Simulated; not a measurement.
`B[SiH](C)S` + `BF` → `B[SiH](C)BF` + H₂S  (formal exchange of groups at the Si–S bond)

Program: an electronic-structure code. Geometries: PBE0-D4/def2-TZVP. ΔE: electronic, gas phase. CCSD(T)/CBS adds triple-zeta CCSD(T) − MP2 to the extrapolated MP2 energy (def2 sets, frozen cores). This one scheme is used for every species. DFT in def2-TZVPP. Each species was taken in one conformer, which may not be the lowest.

Task: Is it downhill or uphill in electronic energy at CCSD(T)/CBS, and by how much? (Best estimate.)

Result: Computed: Uphill: ΔE = +84.1 kJ/mol.

Task: What do these levels give: PBE-D4, r2SCAN-D4, ωB97X-V, B2PLYP, PBE, MP2/def2-TZVPP, CCSD/def2-TZVPP, CCSD(T)/def2-TZVPP, HF/def2-QZVPP, MP2/def2-QZVPP, HF/CBS(def2), CCSD/CBS(def2)? (Best estimate.)

Result: the program gave: PBE-D4 68.6, r2SCAN-D4 76.8, ωB97X-V 81.6, B2PLYP 83.7, PBE 66.7, MP2/def2-TZVPP 93.3, CCSD/def2-TZVPP 82.1, CCSD(T)/def2-TZVPP 81.0, HF/def2-QZVPP 95.8, MP2/def2-QZVPP 95.1, HF/CBS(def2) 95.9, CCSD/CBS(def2) 85.2 kJ/mol.

Largest T1 diagnostic among the species: 0.014.

From PBE to PBE0 (25 % exact exchange), in def2-TZVPP and without D4, ΔE moves by +8.7 kJ/mol. The D4 term adds +3.3 kJ/mol with B3LYP and +1.6 kJ/mol with PBE0; it sums over pairs of atoms, weighted by their polarisabilities, and B3LYP, whose exchange is more repulsive, gets the larger term.

B3LYP here is the variant with VWN-RPA as its local correlation; programs differ in this.

Wall times of runs on species here (3 to 12 atoms): PBE-D4/def2-TZVPP single point (4 runs), 0.2 to 7 s each; CCSD(T)/def2-TZVPP single point (4 runs), 0.3 s to 13 min each. They ran on 2 to 4 threads of Arm Neoverse N1 or Arm Neoverse V1 (where recorded). Some hosts were shared, and the program was a development build.
